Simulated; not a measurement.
All-electron atom: Md5+ in [Rn] 5f10.

All-electron calculation, scalar-relativistic Kohn-Sham, SCAN, spin-polarised, spherical densities, finite nucleus; open shells are filled with parallel spins first (spin-orbit coupling, left out, can overturn this in heavy ions); meta-GGA in the generalised Kohn-Sham scheme; Fermi nuclear charge, rms radius 5.89 fm (estimated from 0.836 A^(1/3) + 0.57 fm). Program: a radial shooting solver on a logarithmic mesh with Libxc functionals.

Energy parts (eV):
total: -968946.43
kinetic: 1190671.74
electron-nucleus: -2493669.93
Hartree: 349283.66
exchange-correlation: -15231.90

Orbitals (lengths in bohr, moments of r in powers of bohr):
orbital,occ.,eigenvalue (eV),<r>
1s up,1,-146427.4,0.01181
1s down,1,-146427.4,0.01181
2s up,1,-28508.49,0.04948
2s down,1,-28508.43,0.04948
2p up,3,-22815.08,0.04750
2p down,3,-22815.03,0.04750
3s up,1,-7474.936,0.1280
3s down,1,-7474.363,0.1280
3p up,3,-5922.875,0.1346
3p down,3,-5922.198,0.1345
3d up,5,-4762.934,0.1232
3d down,5,-4762.306,0.1232
4s up,1,-2062.966,0.2746
4s down,1,-2062.492,0.2747
4p up,3,-1556.693,0.2999
4p down,3,-1556.286,0.2999
4d up,5,-1112.587,0.3101
4d down,5,-1112.082,0.3100
4f up,7,-667.9322,0.2996
4f down,7,-667.1109,0.2995
5s up,1,-530.3527,0.5567
5s down,1,-527.7310,0.5557
5p up,3,-368.0356,0.6301
5p down,3,-364.7699,0.6295
5d up,5,-214.1985,0.7219
5d down,5,-210.7769,0.7229
5f up,7,-72.4578,0.9633
5f down,3,-69.4407,0.9735
6s up,1,-125.3037,1.189
6s down,1,-124.3943,1.195
6p up,3,-84.9891,1.446
6p down,3,-84.1560,1.449

The highest occupied level is 5f down at -69.441 eV. The density falls to 0.001 e/bohr^3 at r = 3.00 bohr. Spin moment in Bohr magnetons: 4. Summed over all electrons, <r^2> = 41.17 bohr^2, which gives a Langevin (diamagnetic) susceptibility term of -32.6 x 10^-6 cm^3/mol.

The run behind this needed 0.33 s of wall time on one thread (processor not recorded).
